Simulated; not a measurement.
Isolated molecules relaxed with PBE0-D4/def2-TZVP; ΔE leaves out vibrations. CCSD(T)/CBS adds triple-zeta CCSD(T) − MP2 to the extrapolated MP2 energy (def2 sets, frozen cores). This one scheme is used for every species. Functionals use def2-TZVPP. Elements past krypton have def2 core potentials. For Te outer-core shells are correlated without core-valence functions, which leaves a few kJ/mol of doubt a bond. One conformer a species, not always the lowest.

Reaction (ligand exchange at a B–C bond): `CB[CH2][AlH2]` + H₂Te → `CB[TeH]` + `[CH3][AlH2]`

`CB[CH2][AlH2]`:

Cartesian coordinates in Å:
```
C 1.521 0.543 -0.770
B 0.554 -0.628 -0.390
C -0.964 -0.498 -0.384
Al -1.418 0.138 1.428
H 1.032 1.491 -1.005
H 2.270 0.717 0.011
H 2.105 0.239 -1.649
H 1.044 -1.667 -0.022
H -1.365 0.298 -1.023
H -1.527 -1.431 -0.476
H -1.297 1.683 1.765
H -1.955 -0.884 2.514
```

H₂Te:

Cartesian coordinates in Å:
```
Te 0.186 0.515 0.553
H -1.141 0.259 -0.405
H 0.955 -0.773 -0.148
```

`CB[TeH]`:

Cartesian coordinates in Å:
```
C 0.727 -0.368 -0.503
B -0.408 0.662 -0.243
Te -1.714 0.659 1.427
H 0.559 -0.851 -1.474
H 1.681 0.164 -0.612
H 0.846 -1.143 0.254
H -0.627 1.560 -1.002
H -1.064 -0.685 2.153
```

`[CH3][AlH2]`:

```xyz
7

C    -0.294   -0.152    0.832
Al    0.325    0.202   -0.984
H    -1.346   -0.447    0.867
H     0.281   -0.983    1.259
H    -0.150    0.703    1.498
H    -0.341   -0.535   -2.225
H     1.525    1.211   -1.247
```

```
         level  ΔE (kJ/mol)
       PBE0-D4        -37.3
       ωB97X-V        -33.7
        B2PLYP        -39.2
MP2/def2-QZVPP        -44.9
```

Task: What does CCSD(T)/CBS give? (Estimate.)

Result: the program gave: -41.5 kJ/mol. The listed levels differ from it by 4.2, 7.8, 2.3, -3.4 kJ/mol.

Largest T1 diagnostic among the species: 0.013.

From BLYP to BHLYP (50 % exact exchange), in def2-TZVPP and without D4, ΔE moves by +4.1 kJ/mol. At CCSD(T), def2-SVP lies +7.1 kJ/mol from the extrapolated value and def2-TZVPP +3.2 kJ/mol.

CCSD(T)/CBS has its own doubt, a few kJ/mol and more with outer-core shells, so smaller differences from it don't rank the levels.

Wall-clock times of runs on species here (3 to 12 atoms): PBE0-D4/def2-TZVPP single point (4 runs), 0.25 to 3.4 s each; CCSD(T)/def2-SVP single point (4 runs), 0.25 to 3.9 s each; PBE0-D4/def2-TZVP relaxation (4 runs), 1.4 to 56 s each; CCSD(T)/def2-TZVPP single point (4 runs), 0.75 s to 5.4 min each; PBE0-D4/def2-TZVP vibrational analysis (4 runs), 1.5 s to 2.7 min each; CCSD(T)/def2-QZVPP single point (2 runs), 3 s to 6.2 min each. They ran on 2 threads of AMD EPYC 7B13 or Intel Xeon 6975P-C (where recorded). Some hosts were shared with other jobs. The program was a development build.
